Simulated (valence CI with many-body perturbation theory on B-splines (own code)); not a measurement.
Values are calculated unless marked as measured or tabulated.
Sensitivity of CI+MBPT for Bk XCIII

Level of theory: configuration interaction combined with many-body perturbation theory (CI+MBPT): three valence electrons over a frozen Dirac-Fock core [He], radial functions for each j: 6 s, 6 p, 5 d, 3 f, 1 g, with the one-electron correlation potential Σ1, the two-electron term Σ2, the three-electron term Σ3, Breit, model QED; selected CI, second order for the rest, scaled by the run's own slope (own B-spline code, finite nucleus).

The last digits are not significant, and no measured levels were compared; by estimate large intervals hold to a few tenths of a per cent, small ones and those within an open d or f shell to about a per cent.

The reference run has the lowest level (2s^2 2p1/2) J=1/2 and an ionisation energy of 36143.5 eV. Its largest variational space holds 3127 state functions.

Levels are named by their leading jj configuration (3d3/2^4 stands for four electrons in 3d with j = 3/2), which in mixed levels can hold well under half, so a name can repeat and another be missing. Letters in brackets count levels of one name in rising energy.

Changed runs:
A. correlating orbitals by l 3 3 3 2 1 → 2 4 2 0 0; screening of Σ1 on → off
B. Davidson tolerance 2e-05 → 0.001
C. highest l with Σ1, explicit Σ2 and valence Breit (higher l get mean screening factors) 3 → 1
D. correlating orbitals by l 3 3 3 2 1 → 2 2 1 1 0; natural orbitals for correlation on → off (bad on purpose)

Excitation energies of the reference run in eV, and shifts in cm⁻¹:

```tsv
Level	Reference	A	B	C	D
(2s 2p1/2^2) J=1/2	447	-121	0	+1556	+2212
(2s^2 2p3/2) J=3/2	5319	-130	0	-167	-6400
(2s 2p1/2 2p3/2) J=3/2 [a]	5635	-1252	0	-512	-9485
(2s 2p1/2 2p3/2) J=5/2	5678	-210	0	-97	-7873
(2s 2p1/2 2p3/2) J=3/2 [b]	5793	+761	0	+1225	-3242
(2s 2p1/2 2p3/2) J=1/2	5794	+131	0	+1060	-4521
(2p1/2^2 2p3/2) J=3/2	6247	-160	0	+2442	-587
(2s 2p3/2^2) J=5/2	10974	-833	0	-304	-13224
(2s 2p3/2^2) J=1/2	11136	+413	0	+1581	-7342
(2s 2p3/2^2) J=3/2	11137	+649	0	+998	-7360
(2p1/2 2p3/2^2) J=3/2	11489	-875	0	+884	-10586
(2p1/2 2p3/2^2) J=5/2	11508	+172	0	+881	-7733
Ionisation energy (eV)	36143.5	-0.18	0	-0.2	-2.0
```

No effect on these energies: B.

Run times: 5 timed runs behind this needed 5 to 7.8 s of wall time each (median 6.5 s), on one thread of Arm Neoverse N1. The hosts were shared with other jobs, which can slow a run.
